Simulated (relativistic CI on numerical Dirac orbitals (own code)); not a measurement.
Radial parameters of Fm7+

These numbers are calculated, not measured: Dirac-Coulomb-Breit CI, orbitals from a KLI potential per configuration, model QED (radiative potential, 1s self-energy scaled to tabulated hydrogen-like ionisation energies), unscaled Slater integrals (own radial code, finite nucleus).

Slater integrals F^k, G^k are unscaled and averaged over j, outside the closed core [Xe] 4f14 5d10 6p6; ζ comes from projecting the Hamiltonian with its Breit term on Σ l·s of the shell.

- 5f⁷6s²: F^2(5f,5f) = 106820, F^4(5f,5f) = 70904, F^6(5f,5f) = 52505, ζ(5f) = 5334.1 cm⁻¹; <r>(5f) = 0.9473, <r^2>(5f) = 1.045 (bohr units).
- 5f⁶6s²7s: F^2(5f,5f) = 109220, F^4(5f,5f) = 72684, F^6(5f,5f) = 53902, ζ(5f) = 5573.2, G^3(5f,7s) = 7065.8 cm⁻¹; <r>(5f) = 0.929, <r^2>(5f) = 1.002, <r>(7s) = 2.303, <r^2>(7s) = 5.857 (bohr units).
- 5f⁹: F^2(5f,5f) = 105040, F^4(5f,5f) = 69599, F^6(5f,5f) = 51486, ζ(5f) = 5138.4 cm⁻¹; <r>(5f) = 0.9618, <r^2>(5f) = 1.079 (bohr units).

Averages of the first 5 configurations, taken without configuration mixing, which lowers the lowest level and can move excited configurations by several eV; other configurations of the list can lie among them:

| Configuration | Parity | States | Average energy above the lowest level (eV) |
| --- | --- | --- | --- |
| 5f⁷6s² | odd | 3432 | 13.8 |
| 5f⁶6s²7s | even | 6006 | 56.9 |
| 5f⁹ | odd | 2002 | 125.8 |
| 5f⁸6s | even | 6006 | 69.1 |
| 5f⁵6s²7s² | odd | 2002 | 107.0 |

The calculation behind this needed 1.6 s on one thread (processor not recorded).
